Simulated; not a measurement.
The numbers below are computed, except where a source is named.
Species: the copper ion Cu17+. Configuration: [Ne] 3s2.

Level of theory: non-relativistic Kohn-Sham, r2SCAN, spin-polarised, spherical densities, point nucleus; meta-GGA in the generalised Kohn-Sham scheme (a radial shooting solver on a logarithmic mesh with Libxc functionals).

Energy parts (hartree):
part                       energy
total                 -1491.04311
kinetic                1490.56677
electron-nucleus      -3243.95862
Hartree                 310.55929
exchange-correlation    -48.21055

Orbitals (lengths in bohr, moments of r in powers of bohr; <r^-3> diverges for s and p1/2; r(max) is where P^2 peaks):
orbital,occ.,eigenvalue (hartree),<r^-3>,<r^2>,<r>,r(max)
1s,2,-346.0318,-,0.003750,0.05289,0.03489
2s,2,-61.17386,-,0.06478,0.2348,0.1983
2p,6,-56.54432,692.6,0.05083,0.2042,0.1584
3s,2,-22.40142,-,0.4036,0.5967,0.5587

The highest occupied level is 3s at -609.57 eV. The electron density at the nucleus is 1.679e+04 e/bohr^3. Virial ratio -V/T = 2.00032. Summed over all electrons, <r^2> = 1.249 bohr^2, which gives a Langevin (diamagnetic) susceptibility term of -0.989 x 10^-6 cm^3/mol. For comparison, the ionisation energy in NIST's Atomic Spectra Database is 633 eV (semi-empirical). In exact Kohn-Sham theory the highest level is minus the ionisation energy, but local and semilocal functionals leave it too shallow, through self-interaction and a potential that decays too fast; potentials with the right tail come closer. The density falls to 0.001 e/bohr^3 at r = 1.38 bohr.

Time and hardware: the run behind this took 0.05 s (wall time) on one thread (processor not recorded).
